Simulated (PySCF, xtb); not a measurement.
Al(Cl)(OH)2(OH2) (AlClH4O3), SMILES O.[OH][Al]([Cl])[OH] (of its parts, which are bonded in the computed structure), neutral, multiplicity 1.

GFN2-xTB (xtb 6.7.1) at its own geometry gives an orbital gap of 7.12 eV and a dipole moment of 4.84 D.

Coordinates come from a B3LYP-D3(BJ)/def2-SVP optimisation. The structure was generated by enumeration; whether it is a known compound was not checked. The values are those of a single conformer.

**Question.** What does B3LYP/def2-TZVP (PySCF) give? (Estimate from the structure and the level; the computed values follow.)

**Answer.** gap 7.39 eV (levels -8.00 and -0.61 eV), dipole 2.83 D.
